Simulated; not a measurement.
Reactions of C3H8S (`CCSC`).

Calculated with an electronic-structure code (gas phase, PBE0-D4/def2-TZVP geometries, no zero-point term in ΔE). CBS: MP2 limit from def2 TZ/QZ plus the TZ coupled-cluster correction, frozen cores. This one scheme is used for every species, atoms too. DFT in def2-TZVPP. Open shells (•) are unrestricted, without spin–orbit coupling. Spin–orbit coupling would lower the free atoms: a little for C, S. def2 core potentials past Kr. For Ge, Mo outer-core shells are correlated without core-valence functions, so the limit isn't a true one: a few kJ/mol of doubt a bond, and 10 to 20 or more in all where bonds break to atoms. Scalar relativity is left out up to krypton. Each species was taken in one conformer, which may not be the lowest.

```tsv
reaction	PBE0-D4 (eV)	B2PLYP (eV)	ωB97M-V (eV)
`CCSC` + `OCO` → `CCC(O)O` + CH₃SH	-0.20	-0.22	-0.25
`CCSC` + `[SiH3]S` → `CSCS[SiH3]` + CH₄	-0.06	0.02	-0.03
`CCSC` → 3 C• + 8 H• + S•	46.37	45.62	46.29
`CCSC` → `CSC` + `[CH2]` (triplet)	4.51	4.42	4.55
`CCSC` + `CB(N)[SiH3]` → `CNB(C)[SiH3]` + `CCS`	0.30	0.29	0.31
`CCSC` → `CCCS`	-0.04	-0.04	-0.05
`CCSC` + `[F][GeH]` → `C[CH2][Ge][F]` + CH₃SH	-0.38	-0.41	-0.38
`CCSC` → `[CH3]`• + `[CH2]SC`•	3.74	3.64	3.84
`CCSC` → `[CH2]` (triplet) + `CCS`	4.45	4.36	4.49
`CCSC` + `[O]=[Mo](=[O])([OH])[F]` → `C[O][Mo](=[O])(=[O])[F]` + `CSC`	0.45	0.39	0.46
```

(1) Give the CCSD(T)/CBS values in the same order. (Estimate.)

Largest T1 diagnostic: 0.025, for `[O]=[Mo](=[O])([OH])[F]`.

## Answers

(1) The calculation gave: -0.23, -0.03, 46.12, 4.54, 0.30, -0.05, -0.43, 3.86, 4.47, 0.47 eV.

Wall-clock times of runs on species here (3 to 15 atoms): PBE0-D4/def2-TZVPP single point (19 runs), 0.25 to 6 s each; wB97M-V/def2-TZVPP single point (19 runs), 0.9 to 21 s each; PBE0-D4/def2-TZVP relaxation (19 runs), 0.85 to 54 s each; PBE0-D4/def2-TZVP vibrational analysis (16 runs), 1.7 s to 4.3 min each. They ran on 2 to 4 threads of various AMD EPYC, Arm Neoverse and Intel Xeon processors (where recorded). Some hosts were shared with other jobs. The program was a development build.
